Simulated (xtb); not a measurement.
xtb input (GFN2-xTB):

```bash
xtb mol.xyz --gfn 2 --sp --chrg -1 --uhf 0
```
mol.xyz:
```
5

O     -0.35430591     1.36020506     0.13305980
S     -0.23161050    -0.04337790    -0.35678804
O     -0.87606018    -1.00492282     0.56807944
O      1.48814623    -0.30474803    -0.07230899
H      1.64352704     0.28977270     0.67796676
```

Output:

```
           -------------------------------------------------
          |                Calculation Setup                |
           -------------------------------------------------

           -------------------------------------------------
          |                 G F N 2 - x T B                 |
           -------------------------------------------------

        Reference                      10.1021/acs.jctc.8b01176
      * Hamiltonian:
        H0-scaling (s, p, d)           1.850000    2.230000    2.230000
        zeta-weighting                 0.500000
      * Dispersion:
        s8                             2.700000
        a1                             0.520000
        a2                             5.000000
        s9                             5.000000
      * Repulsion:
        kExp                           1.500000    1.000000
        rExp                           1.000000
      * Coulomb:
        alpha                          2.000000
        third order                    shell-resolved
        anisotropic                    true
        a3                             3.000000
        a5                             4.000000
        cn-shift                       1.200000
        cn-exp                         4.000000
        max-rad                        5.000000

          ...................................................
          :                      SETUP                      :
          :.................................................:
          :  # basis functions                  23          :
          :  # atomic orbitals                  22          :
          :  # shells                           10          :
          :  # electrons                        26          :
          :  max. iterations                   250          :
          :  Hamiltonian                  GFN2-xTB          :
          :  restarted?                      false          :
          :  GBSA solvation                  false          :
          :  PC potential                    false          :
          :  electronic temp.          300.0000000     K    :
          :  accuracy                    1.0000000          :
          :  -> integral cutoff          0.2500000E+02      :
          :  -> integral neglect         0.1000000E-07      :
          :  -> SCF convergence          0.1000000E-05 Eh   :
          :  -> wf. convergence          0.1000000E-03 e    :
          :  Broyden damping             0.4000000          :
          :  net charge                         -1          :
          :  unpaired electrons                  0          :
          ...................................................

 iter      E             dE          RMSdq      gap      omega  full diag
   1    -16.2257777 -0.162258E+02  0.101E+01    6.26       0.0  T
   2    -16.2386274 -0.128497E-01  0.523E+00    5.74       1.0  T
   3    -16.2404705 -0.184306E-02  0.115E+00    5.44       1.0  T
   4    -16.2407150 -0.244466E-03  0.346E-01    5.50       1.0  T
   5    -16.2407325 -0.175548E-04  0.117E-01    5.52       1.0  T
   6    -16.2407354 -0.287006E-05  0.472E-02    5.52       1.0  T
   7    -16.2407357 -0.282391E-06  0.145E-02    5.52       3.1  T
   8    -16.2407357 -0.426321E-07  0.333E-03    5.52      13.4  T
   9    -16.2407357 -0.268406E-08  0.136E-03    5.52      32.9  T
  10    -16.2407357 -0.515008E-09  0.284E-04    5.52     157.5  T
  11    -16.2407357 -0.164420E-10  0.130E-04    5.52     344.9  T

   *** convergence criteria satisfied after 11 iterations ***

         #    Occupation            Energy/Eh            Energy/eV
      -------------------------------------------------------------
         1        2.0000           -0.5356390             -14.5755
       ...           ...                  ...                  ...
         7        2.0000           -0.2932847              -7.9807
         8        2.0000           -0.2710093              -7.3745
         9        2.0000           -0.2476794              -6.7397
        10        2.0000           -0.2102898              -5.7223
        11        2.0000           -0.2034510              -5.5362
        12        2.0000           -0.1884461              -5.1279
        13        2.0000           -0.1700812              -4.6281 (HOMO)
        14                          0.0327847               0.8921 (LUMO)
        15                          0.1243436               3.3836
        16                          0.1832066               4.9853
        17                          0.3080504               8.3825
        18                          0.3402235               9.2580
       ...                                ...                  ...
        22                          1.2331999              33.5571
      -------------------------------------------------------------
                  HL-Gap            0.2028659 Eh            5.5203 eV
             Fermi-level           -0.0686483 Eh           -1.8680 eV

 SCC (total)                   0 d,  0 h,  0 min,  0.004 sec
 SCC setup                      ...        0 min,  0.000 sec (  2.652%)
 Dispersion                     ...        0 min,  0.000 sec (  0.837%)
 classical contributions        ...        0 min,  0.000 sec (  0.558%)
 integral evaluation            ...        0 min,  0.001 sec ( 15.327%)
 iterations                     ...        0 min,  0.002 sec ( 54.029%)
 molecular gradient             ...        0 min,  0.001 sec ( 22.454%)
 printout                       ...        0 min,  0.000 sec (  3.766%)

         :::::::::::::::::::::::::::::::::::::::::::::::::::::
         ::                     SUMMARY                     ::
         :::::::::::::::::::::::::::::::::::::::::::::::::::::
         :: total energy             -16.194305648974 Eh    ::
         :: gradient norm              0.021160813489 Eh/a0 ::
         :: HOMO-LUMO gap              5.520262354875 eV    ::
         ::.................................................::
         :: SCC energy               -16.240735596826 Eh    ::
         :: -> isotropic ES            0.238479907530 Eh    ::
         :: -> anisotropic ES         -0.010341653607 Eh    ::
         :: -> anisotropic XC         -0.001772685086 Eh    ::
         :: -> dispersion             -0.002850076532 Eh    ::
         :: repulsion energy           0.046429947852 Eh    ::
         :: add. restraining           0.000000000000 Eh    ::
         :: total charge              -1.000000000000 e     ::
         :::::::::::::::::::::::::::::::::::::::::::::::::::::

           -------------------------------------------------
          |                Property Printout                |
           -------------------------------------------------

    * Orbital Energies and Occupations

         #    Occupation            Energy/Eh            Energy/eV
      -------------------------------------------------------------
         1        2.0000           -0.5356390             -14.5755
         2        2.0000           -0.4794941             -13.0477
         3        2.0000           -0.4343677             -11.8197
         4        2.0000           -0.4041190             -10.9966
         5        2.0000           -0.3518117              -9.5733
         6        2.0000           -0.3163428              -8.6081
         7        2.0000           -0.2932847              -7.9807
         8        2.0000           -0.2710093              -7.3745
         9        2.0000           -0.2476794              -6.7397
        10        2.0000           -0.2102898              -5.7223
        11        2.0000           -0.2034510              -5.5362
        12        2.0000           -0.1884461              -5.1279
        13        2.0000           -0.1700812              -4.6281 (HOMO)
Note: The following floating-point exceptions are signalling: IEEE_DENORMAL
normal termination of xtb
        14                          0.0327847               0.8921 (LUMO)
        15                          0.1243436               3.3836
        16                          0.1832066               4.9853
        17                          0.3080504               8.3825
        18                          0.3402235               9.2580
        19                          0.3578895               9.7387
        20                          0.3987083              10.8494
        21                          0.8975667              24.4240
        22                          1.2331999              33.5571
      -------------------------------------------------------------
                  HL-Gap            0.2028659 Eh            5.5203 eV
             Fermi-level           -0.0686483 Eh           -1.8680 eV

     #   Z          covCN         q      C6AA      α(0)
     1   8 O        0.859    -0.657    27.573     7.040
     2  16 S        2.574     0.634   117.847    18.271
     3   8 O        0.859    -0.639    27.093     6.979
     4   8 O        1.649    -0.605    25.293     6.789
     5   1 H        0.815     0.268     0.825     1.426

 Mol. C6AA /au·bohr⁶  :        732.624724
 Mol. C8AA /au·bohr⁸  :      21810.801810
 Mol. α(0) /au        :         40.504371

Wiberg/Mayer (AO) data.
largest (>0.10) Wiberg bond orders for each atom

 ---------------------------------------------------------------------------
     #   Z sym  total        # sym  WBO       # sym  WBO       # sym  WBO
 ---------------------------------------------------------------------------
     1   8 O    1.865 --     2 S    1.687     3 O    0.109
     2  16 S    4.294 --     3 O    1.722     1 O    1.687     4 O    0.874
     3   8 O    1.897 --     2 S    1.722     1 O    0.109
     4   8 O    1.913 --     5 H    0.910     2 S    0.874
     5   1 H    0.928 --     4 O    0.910
 ---------------------------------------------------------------------------

Topologies differ in total number of bonds
Writing topology from bond orders to xtbtopo.mol

molecular dipole:
                 x           y           z       tot (Debye)
 q only:        0.349      -0.033      -0.853
   full:        0.560       0.067      -0.435       1.810
molecular quadrupole (traceless):
                xx          xy          yy          xz          yz          zz
 q only:       -0.717       0.872      -4.668       4.097       1.579       5.386
  q+dip:       -0.800       1.199      -5.188       4.531       1.817       5.988
   full:       -0.222       1.131      -5.257       4.756       1.895       5.479

           -------------------------------------------------
          | TOTAL ENERGY              -16.194305648974 Eh   |
          | GRADIENT NORM               0.021160813489 Eh/α |
          | HOMO-LUMO GAP               5.520262354875 eV   |
           -------------------------------------------------

------------------------------------------------------------------------
------------------------------------------------------------------------
 total:
 SCF:
```
